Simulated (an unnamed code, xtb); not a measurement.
## Relative energy of two isomers of C2H4AlSi

We compare a, `C[C]1=[Si][AlH]1`, a doublet, with b, `[CH]1=C[SiH2][Al]1`, a doublet. Both are isolated molecules in the gas phase, relaxed with PBE0-D3(BJ)/def2-SVP.

a (Å):

```
atom    x (Å)    y (Å)    z (Å)
   C  -2.4866  -1.0219   0.1138
   C  -1.8024  -1.1107  -1.2072
  Al  -0.3604  -2.1494  -1.9654
  Si  -1.7472  -0.4730  -2.8489
   H  -1.7837  -0.7510   0.9193
   H  -3.2898  -0.2662   0.1073
   H  -2.9401  -1.9845   0.4036
   H   0.7139  -3.2784  -1.6861
```

b (Å):

```xyz
8

C    -3.1678   -1.6593   -0.4948
C    -2.1889   -1.0872   -1.2408
Al   -2.0660   -2.5015    0.9185
Si   -0.4271   -1.3852   -0.5704
H    -4.2263   -1.5644   -0.7699
H    -2.4166   -0.5049   -2.1518
H     0.2825   -0.1141   -0.2123
H     0.4470   -2.1243   -1.5384
```

Runs give these differences E(b) − E(a): GFN2-xTB −1.9 kJ/mol; HF/STO-3G −181.5 kJ/mol (at GFN2-xTB geometries); r2SCAN-D4/def2-SVP −27.3 kJ/mol (at GFN2-xTB geometries).

Problem. Estimate E(b) − E(a) at the level CCSD(T)/def2-SVP.

Solution. Calculated at CCSD(T)/def2-SVP: E(b) − E(a) = −22.5 kJ/mol, so structure b lies lower.

How the difference moves with the method:

| level | geometry | E(b) − E(a) (kJ/mol) | departure from the last row (kJ/mol) | job, with rough time for the two |
| --- | --- | --- | --- | --- |
| GFN2-xTB | GFN2-xTB | −1.9 | +20.6 | optimisation |
| HF/STO-3G | GFN2-xTB | −181.5 | −159.0 | single point, 2.4 s |
| r2SCAN-D4/def2-SVP | GFN2-xTB | −27.3 | −4.8 | single point, 9 s |
| PBE0-D3(BJ)/def2-SVP | PBE0-D3(BJ)/def2-SVP | −27.4 | −4.9 | optimisation, 3.9 min |
| HF/def2-SVP | PBE0-D3(BJ)/def2-SVP | −62.8 | −40.3 | part of the CCSD(T) run |
| MP2/def2-SVP | PBE0-D3(BJ)/def2-SVP | −18.3 | +4.2 | part of the CCSD(T) run |
| CCSD(T)/def2-SVP | PBE0-D3(BJ)/def2-SVP | −22.5 |  | single point, 30 s |

As drawn, b has 1 C=C, 1 C–Si, 2 Si–H in place of 1 C–C, 1 C=Si, 1 C–H, 1 Al–H. Structure a has a 3-membered ring, b a 4-membered ring.

GFN2-xTB finds them nearly level. The largest departure from CCSD(T)/def2-SVP is that of HF/STO-3G, 159.0 kJ/mol. MP2 in a larger basis moves the difference by −6.6 kJ/mol, a step that isn't added because spin contamination makes open-shell MP2 unreliable in this search.

With harmonic frequencies from PBE0-D3(BJ)/def2-SVP (ideal gas, rigid rotor, one conformer each, 298.15 K, 1 atm): the zero-point term adds −5.4 kJ/mol; ΔH is −29.4 and ΔG −25.3 kJ/mol.

Open shells are spin-unrestricted, with notable spin contamination under HF/STO-3G. The correlated steps freeze 12 core orbitals. Run with the unnamed code, xtb 6.7.1; the last row on 2 threads of Intel(R) Xeon(R) Processor @ 2.50GHz (Skylake/Cascade Lake) on a shared host.
